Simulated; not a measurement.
All-electron atom: the thorium ion Th2+ in [Rn] 5f1 6d1 (the NIST ground configuration).

Method: scalar-relativistic Kohn-Sham, SCAN, spin-polarised, spherical densities, finite nucleus; open shells are filled with parallel spins first (spin-orbit coupling, left out, can overturn this in heavy ions); meta-GGA in the generalised Kohn-Sham scheme; Fermi nuclear charge, rms radius 5.7848 fm; computed with a radial shooting solver on a logarithmic mesh with Libxc functionals.

Energy parts (eV):
| part | energy |
|---|---|
| total | -719382.99 |
| kinetic | 837664.16 |
| electron-nucleus | -1812581.58 |
| Hartree | 267911.19 |
| exchange-correlation | -12376.77 |

Orbitals (lengths in bohr, moments of r in powers of bohr; r(max) is where P^2 peaks):
orbital  occ.  eigenvalue (eV)    r(max)      <r^2>
1s up       1        -110040.4  0.008451  0.0002786
1s down     1        -110040.4  0.008451  0.0002786
2s up       1        -20448.43   0.04992   0.004170
2s down     1        -20448.41   0.04992   0.004170
2p up       3        -17119.97   0.04242   0.003689
2p down     3        -17119.96   0.04242   0.003689
3s up       1        -5146.920    0.1410    0.02669
3s down     1        -5146.853    0.1410    0.02669
3p up       3        -4213.311    0.1433    0.02841
3p down     3        -4213.236    0.1433    0.02841
3d up       5        -3371.253    0.1172    0.02367
3d down     5        -3371.184    0.1172    0.02367
4s up       1        -1308.319    0.3149     0.1240
4s down     1        -1308.249    0.3149     0.1240
4p up       3        -1001.820    0.3352     0.1439
4p down     3        -1001.755    0.3352     0.1439
4d up       5        -681.8354    0.3389     0.1580
4d down     5        -681.7564    0.3389     0.1580
4f up       7        -340.5109    0.2967     0.1611
4f down     7        -340.3956    0.2967     0.1611
5s up       1        -295.2811    0.6606     0.5460
5s down     1        -295.0555    0.6605     0.5456
5p up       3        -202.2992    0.7332     0.6934
5p down     3        -201.9578    0.7328     0.6923
5d up       5        -101.1229    0.8332     0.9895
5d down     5        -100.5265    0.8322     0.9875
5f up       1         -13.8249     1.172      3.423
6s up       1         -56.8289     1.418      2.697
6s down     1         -56.4151     1.423      2.721
6p up       3         -34.6488     1.706      4.068
6p down     3         -34.0874     1.687      3.994
6d up       1         -14.0385     2.432      9.154

The highest occupied level is 5f up at -13.825 eV. The spin density at the nucleus is 10.96 e/bohr^3 (1s 0.04, 2s -0.34, 3s -1.75, 4s 1.65, 5s -4.35, 6s 15.71). The density falls to 0.001 e/bohr^3 at r = 4.12 bohr. The electron density at the nucleus is 5.725e+06 e/bohr^3 (large components only). Spin moment in Bohr magnetons: 2. For comparison, the ionisation energy in NIST's Atomic Spectra Database is 18.32 eV (semi-empirical). In exact Kohn-Sham theory the highest level is minus the ionisation energy, but local and semilocal functionals leave it too shallow, through self-interaction and a potential that decays too fast; potentials with the right tail come closer.

Empty levels of this run are not shown, since the potential may be unsettled where no density lies.

Time and hardware: the calculation behind this took 0.46 s of wall time on one thread (processor not recorded).
